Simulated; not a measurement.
Reactions of Cl3H3SiSn (`Cl[Si](Cl)(Cl)[SnH3]`).

Isolated molecules relaxed with PBE0-D4/def2-TZVP; ΔE leaves out vibrations. CCSD(T)/CBS adds triple-zeta CCSD(T) − MP2 to the extrapolated MP2 energy (def2 sets, frozen cores). This one scheme is used for every species. DFT in def2-TZVPP. Elements past krypton have def2 core potentials. For Br, Sn outer-core shells are correlated without core-valence functions, which leaves a few kJ/mol of doubt a bond. Scalar relativity is left out up to krypton. Each species was taken in one conformer, which may not be the lowest.

```
                                                                   reaction  CCSD(T)/CBS(def2) (eV)
                `Cl[Si](Cl)(Cl)[SnH3]` + H–F → `F[Si](Cl)(Cl)Cl` + `[SnH4]`                       ?
           `Cl[Si](Cl)(Cl)[SnH3]` + `FCS` → `FC[S][SnH3]` + `Cl[SiH](Cl)Cl`                   -0.34
              `Cl[Si](Cl)(Cl)[SnH3]` + HBr → `[Br][SnH3]` + `Cl[SiH](Cl)Cl`                   -0.83
`Cl[Si](Cl)(Cl)[SnH3]` + `S[SiH2]Cl` → `Cl[SiH2]S[Si](Cl)(Cl)Cl` + `[SnH4]`                   -0.34
            `Cl[Si](Cl)(Cl)[SnH3]` + CH₃NH₂ → `CN[Si](Cl)(Cl)Cl` + `[SnH4]`                   -0.46
               `Cl[Si](Cl)(Cl)[SnH3]` + HCl → `Cl[Si](Cl)(Cl)Cl` + `[SnH4]`                       ?
          `Cl[Si](Cl)(Cl)[SnH3]` + `CCN` → `CC[NH][SnH3]` + `Cl[SiH](Cl)Cl`                       ?
       `Cl[Si](Cl)(Cl)[SnH3]` + `[SnH4]` → `[SnH3][SnH3]` + `Cl[SiH](Cl)Cl`                   -0.48
                   `Cl[Si](Cl)(Cl)[SnH3]` + H₂ → `Cl[SiH](Cl)Cl` + `[SnH4]`                    0.11
```

Q: Fill in the missing values. (Estimate.)

A: Computed: `Cl[Si](Cl)(Cl)[SnH3]` + H–F → `F[Si](Cl)(Cl)Cl` + `[SnH4]`: -1.10 eV; `Cl[Si](Cl)(Cl)[SnH3]` + HCl → `Cl[Si](Cl)(Cl)Cl` + `[SnH4]`: -0.61 eV; `Cl[Si](Cl)(Cl)[SnH3]` + `CCN` → `CC[NH][SnH3]` + `Cl[SiH](Cl)Cl`: +0.36 eV.

Largest T1 diagnostic: 0.013, for `[SnH4]`.

Wall-clock times of runs on species here (2 to 13 atoms): PBE0-D4/def2-TZVPP single point (19 runs), 0.05 to 12 s each on 2 to 8 threads, plus one NVIDIA H100 GPU for one of the runs; PBE0-D4/def2-TZVP vibrational analysis (17 runs), 0.15 s to 6.9 min each on 2 to 8 threads. They ran on various AMD EPYC, Arm Neoverse and Intel Xeon processors (where recorded). Some hosts and some GPUs were shared with other jobs. The program was a development build.
